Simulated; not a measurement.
The numbers below are computed, except where a source is named.
All-electron atom: Fm2+ in [Rn] 5f10.5 7p1.5 (fractional occupations, a model configuration).

Code: a radial shooting solver on a logarithmic mesh with Libxc functionals. Model: scalar-relativistic Kohn-Sham, PBE, spin-unpolarised, spherical densities, finite nucleus; Fermi nuclear charge, rms radius 5.89 fm (estimated from 0.836 A^(1/3) + 0.57 fm).

Energy parts (hartree):
part                       energy
total                 -34691.2598
kinetic                42385.6592
electron-nucleus      -89191.0600
Hartree                12663.4371
exchange-correlation    -549.2961

Orbitals (lengths in bohr, moments of r in powers of bohr):
1s: occ. 2; eigenvalue (hartree) -5239.990; <1/r> 143.7
2s: occ. 2; eigenvalue (hartree) -1013.416; <1/r> 33.95
2p: occ. 6; eigenvalue (hartree) -814.8959; <1/r> 26.91
3s: occ. 2; eigenvalue (hartree) -263.2736; <1/r> 12.40
3p: occ. 6; eigenvalue (hartree) -209.1945; <1/r> 10.45
3d: occ. 10; eigenvalue (hartree) -168.1435; <1/r> 9.593
4s: occ. 2; eigenvalue (hartree) -70.94216; <1/r> 5.436
4p: occ. 6; eigenvalue (hartree) -53.33636; <1/r> 4.666
4d: occ. 10; eigenvalue (hartree) -37.69506; <1/r> 4.209
4f: occ. 14; eigenvalue (hartree) -21.87818; <1/r> 3.870
5s: occ. 2; eigenvalue (hartree) -17.06844; <1/r> 2.517
5p: occ. 6; eigenvalue (hartree) -11.41824; <1/r> 2.138
5d: occ. 10; eigenvalue (hartree) -6.05502; <1/r> 1.799
6s: occ. 2; eigenvalue (hartree) -3.15018; <1/r> 1.079
6p: occ. 6; eigenvalue (hartree) -1.80072; <1/r> 0.8425
5f: occ. 10.5; eigenvalue (hartree) -1.16457; <1/r> 1.265
7p: occ. 1.5; eigenvalue (hartree) -0.48589; <1/r> 0.3190

The highest occupied level is 7p at -13.222 eV. The electron density at the nucleus is 1.368e+07 e/bohr^3 (large components only). The density falls to 0.001 e/bohr^3 at r = 4.89 bohr.

The run behind this took 0.15 s of wall time on one thread (processor not recorded).
